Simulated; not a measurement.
All-electron atom: Zr+ in [Kr] 4d1.75 5s1 4f0.25 (fractional occupations, a model configuration). All-electron calculation, Dirac Kohn-Sham, exchange-only LDA, spin-unpolarised, spherical densities, finite nucleus; open shells fill j = l - 1/2 first; Fermi nuclear charge, rms radius 4.2694 fm. Program: a radial shooting solver on a logarithmic mesh with Libxc functionals.

Spin-orbit splittings of the eigenvalues, e(l+1/2) - e(l-1/2), with zeta = 2 splitting/(2l+1) and mean radii in bohr:

| shell | occ. | splitting (eV) | zeta (eV) | <r> j=l-1/2 | <r> j=l+1/2 |
|---|---|---|---|---|---|
| 2p | 6 | 85.69 | 57.13 | 0.1388 | 0.1431 |
| 3p | 6 | 13.66 | 9.105 | 0.4557 | 0.4662 |
| 3d | 10 | 2.496 | 0.9986 | 0.4510 | 0.4545 |
| 4p | 6 | 1.809 | 1.206 | 1.345 | 1.377 |
| 4d | 1.75 | 0.1446 | 0.05785 | 2.106 | 2.126 |
| 4f | 0.25 | 0.00001160 | 3.315e-06 | 11.87 | 11.87 |
| 5p | 0 | 0.1751 | 0.1167 | 4.156 | 4.241 |
| 5d | 0 | 0.01170 | 0.004679 | 7.925 | 7.969 |
| 5f | 0 | 9.580e-06 | 2.737e-06 | 20.69 | 20.69 |

Run time: the run behind this took 0.19 s of wall time on one thread (processor not recorded).
